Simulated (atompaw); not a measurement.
**Ta (Z = 73): PAW (atompaw) pseudisation with PBE, scalar-relativistic reference atom.**

```json
{
 "Element": "Ta",
 "Generator": "atompaw 4.2.0.5",
 "Type": "PAW",
 "Functional": "PBE",
 "Relativity": "scalar-relativistic",
 "Frozen core": "[Xe] 4f14",
 "Valence charge": "5",
 "Reference configuration": "5d3 6s1.75 6p0.25",
 "Partial waves": "6s (bound): rc 2.85 bohr; 6s channel at 2.75 Ry: rc 2.85 bohr; 6p (bound): rc 2.95 bohr; 6p channel at 0.9 Ry: rc 2.95 bohr; 5d (bound): rc 1.85 bohr; 5d channel at 4.8 Ry: rc 1.85 bohr",
 "Local potential": "bessel scheme, radius 2.50 bohr",
 "Core correction": "smooth core density matched at 2.30 bohr",
 "Augmentation charge": "gaussian compensation charge, radius 2.65 bohr; PAW radius 2.95 bohr; waves and projectors: custom rrkj gramschmidtortho"
}
```

All-electron outer shells of the reference configuration (PBE, scalar-relativistic, ld1.x):

| shell | level (eV) | outermost node (bohr) | outermost maximum (bohr) |
| --- | --- | --- | --- |
| 5p | -39.80 | 0.58 | 1.13 |
| 4f | -25.10 | – | 0.44 |
| 6s | -5.70 | 1.32 | 2.74 |
| 5d | -3.93 | 0.65 | 1.58 |
| 6p | -1.59 | 1.59 | 3.85 |

Calculated quality:

| Quantity | Value |
| --- | --- |
| Cutoffs needed | 25 Ry and 35 Ry (the cutoffs (Ry, on a coarse ladder) from which the occupation-weighted sum of valence levels, in a spherical-Bessel basis at the reference potential, stays within 10 and 1 mRy of its value at 400 Ry) |
| Ghost test | no extra level below or beside the all-electron valence levels (s, p, d, f tested) (spherical-Bessel basis up to 400 Ry, 20 bohr box) |
| Lowest eigenvalue of the overlap operator | 0.43 (d channel) |
| Overlap eigenvalues printed by atompaw (projector basis) | 0.00789, 0.761, 1.16, 2.11, 8.34, 10.5 |
| Share of each valence orbital outside the PAW sphere | 6s 56 %, 6p 87 %, 5d 20 % |

Generation and tests took about 34 s on one core of a shared server CPU.
